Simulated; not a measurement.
Rf+, 103 electrons, occupied as [Rn] 5f13.5 6d1 7s1.5 7p1 (fractional occupations, a model configuration).

All-electron calculation, scalar-relativistic Kohn-Sham, r2SCAN, spin-polarised, spherical densities, finite nucleus; open shells are filled with parallel spins first (spin-orbit coupling, left out, can overturn this in heavy ions); meta-GGA in the generalised Kohn-Sham scheme; Fermi nuclear charge, rms radius 5.95 fm (estimated from 0.836 A^(1/3) + 0.57 fm). Program: a radial shooting solver on a logarithmic mesh with Libxc functionals.

Energy parts (hartree):
part                       energy
total                 -38464.9222
kinetic                48113.4050
electron-nucleus      -99966.0232
Hartree                13979.6927
exchange-correlation    -591.9966

Orbitals (lengths in bohr, moments of r in powers of bohr):
orbital  occ.  eigenvalue (hartree)      <r^2>
1s up       1             -5799.894  0.0001811
1s down     1             -5799.893  0.0001811
2s up       1             -1141.687   0.002659
2s down     1             -1141.685   0.002659
2p up       3             -899.5828   0.002577
2p down     3             -899.5815   0.002577
3s up       1             -300.2416    0.01712
3s down     1             -300.2366    0.01712
3p up       3             -234.6525    0.01948
3p down     3             -234.6470    0.01948
3d up       5             -188.2228    0.01647
3d down     5             -188.2180    0.01647
4s up       1             -82.56048    0.07708
4s down     1             -82.55722    0.07708
4p up       3             -61.20736    0.09362
4p down     3             -61.20524    0.09362
4d up       5             -43.42402     0.1011
4d down     5             -43.42119     0.1011
4f up       7             -25.94162    0.09410
4f down     7             -25.93662    0.09409
5s up       1             -20.00648     0.3104
5s down     1             -19.99164     0.3103
5p up       3             -13.12237     0.4046
5p down     3             -13.10414     0.4045
5d up       5              -6.89325     0.5368
5d down     5              -6.87303     0.5365
6s up       1              -3.39720      1.447
6s down     1              -3.37466      1.443
6p up       3              -1.73811      2.315
6p down     3              -1.70824      2.284
5f up       7              -1.18041      1.026
5f down   6.5              -1.15681      1.018
7s up       1              -0.55595      9.783
7s down   0.5              -0.48033      9.806
6d up       1              -0.45780      6.176
6d down     0              -0.40116      5.824
7p up       1              -0.29603      17.22
7p down     0              -0.21927      16.12

The highest occupied level is 7p up at -8.055 eV. The configuration is held as typed, so some empty levels lie below it. Spin moment in Bohr magnetons: 3.

The run behind this took 0.47 s (wall time) on one thread (processor not recorded).
